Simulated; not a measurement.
Reaction (isomerisation): `N/C=C\[SiH2]I` → `N=C([SiH3])CI`

Program: an electronic-structure code. Geometries: PBE0-D4/def2-TZVP. ΔE: electronic, gas phase. CCSD(T)/CBS adds triple-zeta CCSD(T) − MP2 to the extrapolated MP2 energy (def2 sets, frozen cores). Functionals use def2-TZVPP. def2 core potentials past Kr. For I outer-core shells are correlated without core-valence functions, which leaves a few kJ/mol of doubt a bond. Each species was taken in one conformer, which may not be the lowest.

| species | B2PLYP energy (Eh) |
| --- | --- |
| `N/C=C\[SiH2]I` | -721.46260 |
| `N=C([SiH3])CI` | -721.40220 |

(1) Work out ΔE.

Largest T1 diagnostic among the species: 0.011.

Results:

(1) ΔE = (-721.40220) − (-721.46260) = 0.06040 Eh = +1.64 eV. CCSD(T)/CBS gives +1.59 eV.

From PBE to PBE0 (25 % exact exchange), in def2-TZVPP and without D4, ΔE moves by +0.08 eV. In def2-TZVPP, CCSD(T) changes the Hartree–Fock value by −0.21 eV (the triples alone add −0.03 eV) and MP2 changes it by −0.09 eV.

Wall-clock times of runs on species here (11 atoms): PBE0-D4/def2-TZVPP single point (2 runs), 4.6 to 4.7 s each; CCSD(T)/def2-TZVPP single point (2 runs), 6.9 to 7.1 min each. They ran on 4 threads of Arm Neoverse V1. The hosts were shared with other jobs. The program was a development build.
